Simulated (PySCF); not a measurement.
# Electron correlation in At (astatine, neutral)

[Xe] 4f14 5d10 6s2 6p4 7s1, high-spin 4P determinant (an excited configuration). Calculation: PySCF 2.14, in aug-cc-pVTZ-DK3 (9s8p6d3f, 84 functions); the spin-free X2C one-electron Hamiltonian (Gaussian nucleus). Frozen: [Xe] 4f14 5d10; 7 electrons correlated.

```csv
level,correlation energy (mhartree)
CCSD,-104.72
(T),-3.56
CCSD(T),-108.28
```

Diagnostics: T1 = 0.011, D1 = 0.0347, largest double amplitude 0.046.

Spin-orbit coupling is strong in this species (close to jj coupling), so the high-spin LS determinant is a model state, not a physical level. The outer electron is Rydberg-like, and this basis confines it to a smaller radius and binds it less than a complete one would.

Cost of the coupled-cluster step: roughly 2.5 core-seconds, for 7 correlated electrons.

Iterations:

```
CC2 = 0
CCSD nocc = (np.int64(5), np.int64(2)), nmo = (45, 45)
frozen orbitals [[0, 1, 2, 3, 4, 5, 6, 7, 8, 9, 10, 11, 12, 13, 14, 15, 16, 17, 18, 19, 20, 21, 22, 23, 24, 25, 26, 27, 28, 29, 30, 31, 32, 33, 34, 35, 36, 37, 38], [0, 1, 2, 3, 4, 5, 6, 7, 8, 9, 10, 11, 12, 13, 14, 15, 16, 17, 18, 19, 20, 21, 22, 23, 24, 25, 26, 27, 28, 29, 30, 31, 32, 33, 34, 35, 36, 37, 38]]
max_cycle = 100
direct = 0
conv_tol = 1e-08
conv_tol_normt = 1e-06
diis_space = 8
diis_start_cycle = 0
Init t2, MP2 energy = -0.0899351914533844
Init E_corr(UCCSD) = -0.0899351914569007
cycle = 1  E_corr(UCCSD) = -0.101059308340245  dE = -0.0111241169  norm(t1,t2) = 0.0431061
cycle = 2  E_corr(UCCSD) = -0.103508941730254  dE = -0.00244963339  norm(t1,t2) = 0.0161405
cycle = 3  E_corr(UCCSD) = -0.104751592367768  dE = -0.00124265064  norm(t1,t2) = 0.00844324
cycle = 4  E_corr(UCCSD) = -0.104674641474179  dE = 7.69508936e-05  norm(t1,t2) = 0.00355914
cycle = 5  E_corr(UCCSD) = -0.104712899977426  dE = -3.82585032e-05  norm(t1,t2) = 0.00124737
cycle = 6  E_corr(UCCSD) = -0.104718799916561  dE = -5.89993913e-06  norm(t1,t2) = 0.000174008
cycle = 7  E_corr(UCCSD) = -0.104717953196718  dE = 8.46719843e-07  norm(t1,t2) = 4.8783e-05
cycle = 8  E_corr(UCCSD) = -0.104718041750025  dE = -8.85533072e-08  norm(t1,t2) = 1.41279e-05
cycle = 9  E_corr(UCCSD) = -0.104717953681557  dE = 8.80684682e-08  norm(t1,t2) = 3.66035e-06
cycle = 10  E_corr(UCCSD) = -0.104717970583593  dE = -1.69020356e-08  norm(t1,t2) = 9.83047e-07
cycle = 11  E_corr(UCCSD) = -0.1047179746729  dE = -4.08930741e-09  norm(t1,t2) = 2.4003e-07
UCCSD converged
E(UCCSD) = -22864.52567745599  E_corr = -0.1047179746729
UCCSD(T) correction = -0.00356097888528492
```

Spin-orbit coupling is strong in this species, so the high-spin LS determinant is a model state.
